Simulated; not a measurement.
Pa59+, configuration [Ar] 3d10 4s2 4p2 (the NIST ground configuration). All-electron calculation, Dirac Kohn-Sham, PBE, spin-unpolarised, spherical densities, point nucleus; open shells fill j = l - 1/2 first. Program: a radial shooting solver on a logarithmic mesh with Libxc functionals.

Radial electron density D(r) = 4 pi r^2 rho(r):

```
   r/bohr * D(r) (the largest magnitude, 171, reaches the edge; | marks zero)
 0.001802 |              *
 0.002031 |                *
  0.00229 |                  *
 0.002582 |                     *
 0.002911 |                        *
 0.003283 |                           *
 0.003672 |                             *
  0.00414 |                                *
 0.004668 |                                   *
 0.005263 |                                      *
 0.005934 |                                        *
  0.00669 |                                          *
 0.007543 |                                            *
 0.008437 |                                            *
 0.009513 |                                            *
  0.01073 |                                            *
  0.01209 |                                          *
  0.01363 |                                         *
  0.01537 |                                       *
   0.0172 |                                      *
  0.01939 |                                      *
  0.02186 |                                       *
  0.02465 |                                          *
  0.02779 |                                             *
  0.03133 |                                                 *
  0.03505 |                                                    *
  0.03951 |                                                      *
  0.04455 |                                                      *
  0.05023 |                                                    *
  0.05664 |                                                *
  0.06386 |                                            *
  0.07142 |                                         *
  0.08053 |                                         *
   0.0908 |                                           *
   0.1024 |                                              *
   0.1154 |                                                *
   0.1301 |                                               *
   0.1467 |                                          *
   0.1641 |                                  *
   0.1851 |                          *
   0.2086 |                  *
   0.2352 |             *
   0.2652 |         *
   0.2991 |       *
   0.3345 |     *
   0.3771 |   *
   0.4252 | *
   0.4794 |*
   0.5406 *
   0.6095 *
   0.6817 *
   0.7686 *
   0.8667 *
```

D(r) has 3 maxima, at r = 0.00892, 0.0421, 0.119 bohr, and minima at 0.0186, 0.0780 bohr, inside which lie 2.10, 10.91 electrons.

The run behind this took 0.08 s of wall time on one thread (processor not recorded).
